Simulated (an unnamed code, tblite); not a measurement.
Forces on BMe2(k2-BH4) (C₂H₁₀B₂) at its PBE0-D4/def2-SVP geometry. Total charge 0; singlet.

The xTB rows come from tblite.

GFN1-xTB (tblite), largest force 0.91 eV/Å:

```xyz
14
positions Å, forces eV/Å
B    -0.048    0.041   -0.011   -0.278    0.234   -0.063
B     1.301   -1.097    0.293    0.683   -0.576    0.154
C     0.267    1.488   -0.566   -0.233    0.452   -0.142
C    -1.533   -0.420    0.280   -0.501    0.168   -0.020
H    -0.263    1.652   -1.519    0.226   -0.045    0.269
H     1.336    1.684   -0.731   -0.340   -0.100    0.066
H    -0.117    2.252    0.131    0.183   -0.219   -0.211
H    -2.140   -0.345   -0.638    0.181   -0.089    0.291
H    -2.004    0.259    1.011    0.142   -0.265   -0.188
H    -1.619   -1.447    0.664    0.067    0.331   -0.127
H     2.431   -0.740    0.069   -0.421   -0.251    0.127
H     1.054   -2.199    0.717    0.216    0.423   -0.173
H     0.590   -0.902   -0.777    0.044   -0.003    0.086
H     0.744   -0.224    1.077    0.031   -0.060   -0.069
```

GFN2-xTB (tblite), largest force 0.71 eV/Å:

```
B 0.442 -0.373 0.099
B 0.431 -0.363 0.097
C -0.321 0.592 -0.187
C -0.658 0.235 -0.031
H 0.288 0.075 0.317
H -0.450 -0.061 0.061
H 0.229 -0.161 -0.333
H 0.101 -0.119 0.406
H 0.047 -0.357 -0.244
H 0.014 0.429 -0.158
H -0.534 -0.423 0.199
H 0.383 0.549 -0.233
H 0.038 0.094 0.291
H -0.010 -0.117 -0.285
```

PBE-D4/def2-TZVP (unnamed code), largest force 0.15 eV/Å:

```
B 0.055 -0.046 0.012
B 0.015 -0.013 0.003
C 0.002 -0.005 0.002
C 0.006 -0.002 0.000
H 0.018 0.018 0.021
H -0.029 0.009 0.000
H 0.013 0.000 -0.031
H -0.006 -0.006 0.032
H -0.010 -0.025 -0.019
H -0.012 0.026 -0.008
H -0.139 -0.042 0.027
H 0.028 0.135 -0.052
H 0.037 0.012 0.105
H 0.021 -0.061 -0.092
```

Wall time with 14 atoms in the input: PBE-D4/def2-TZVP single point in the unnamed code, 3.1 s on 2 threads, on Arm Neoverse V1. The hosts were shared, and the unnamed code was a development build.
